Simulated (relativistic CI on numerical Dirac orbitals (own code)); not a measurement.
**Slater and spin-orbit integrals, Es32+**

Calculated at this level of theory: Dirac-Coulomb-Breit CI, KLI orbitals optimised for each configuration, a model potential for QED, unscaled Slater integrals (own radial code, finite nucleus).

Slater integrals F^k, G^k are unscaled and averaged over j, outside the closed core [Kr] 4d10; ζ comes from projecting the Hamiltonian with its Breit term on Σ l·s of the shell.

- 4f14.5s2.5p5: ζ(5p) = 597890 cm⁻¹; <r>(5p) = 0.5912, <r^2>(5p) = 0.3914 (bohr units).
- 4f14.5s2.5p4.5d: F^2(5p,5p) = 176920, ζ(5p) = 599010, F^2(5p,5d) = 167290, G^1(5p,5d) = 207470, G^3(5p,5d) = 132840, ζ(5d) = 63146 cm⁻¹; <r>(5p) = 0.5909, <r^2>(5p) = 0.3911, <r>(5d) = 0.6398, <r^2>(5d) = 0.4602 (bohr units).
- 4f14.5s.5p5.5d: G^1(5s,5p) = 225380, ζ(5p) = 597270, G^2(5s,5d) = 154010, F^2(5p,5d) = 167340, G^1(5p,5d) = 207530, G^3(5p,5d) = 132880, ζ(5d) = 63100 cm⁻¹; <r>(5s) = 0.5438, <r^2>(5s) = 0.3297, <r>(5p) = 0.5907, <r^2>(5p) = 0.3908, <r>(5d) = 0.6396, <r^2>(5d) = 0.4599 (bohr units).

Averages of the first 10 configurations, taken without configuration mixing, which lowers the lowest level and can move excited configurations by several eV; other configurations of the list can lie among them:

```csv
Configuration,Parity,States,Average energy above the lowest level (eV)
4f14.5s2.5p5,odd,6,37.8
4f14.5s.5p6,even,2,203.3
4f14.5s2.5p4.5d,even,150,213.3
4f14.5s.5p5.5d,odd,120,375.6
4f14.5s2.5p4.5f,odd,210,382.4
4f14.5s2.5p4.5g,even,270,530.7
4f14.5s.5p5.5f,even,168,545.1
4f13.5s2.5p6,odd,14,391.7
4f14.5p6.5d,even,10,545.7
4f14.5s2.5p4.6s,even,30,418.4
```

The run behind this needed 1.9 s of wall time on one thread of Intel Xeon Platinum 8259CL (Skylake/Cascade Lake). The host was shared with other jobs.
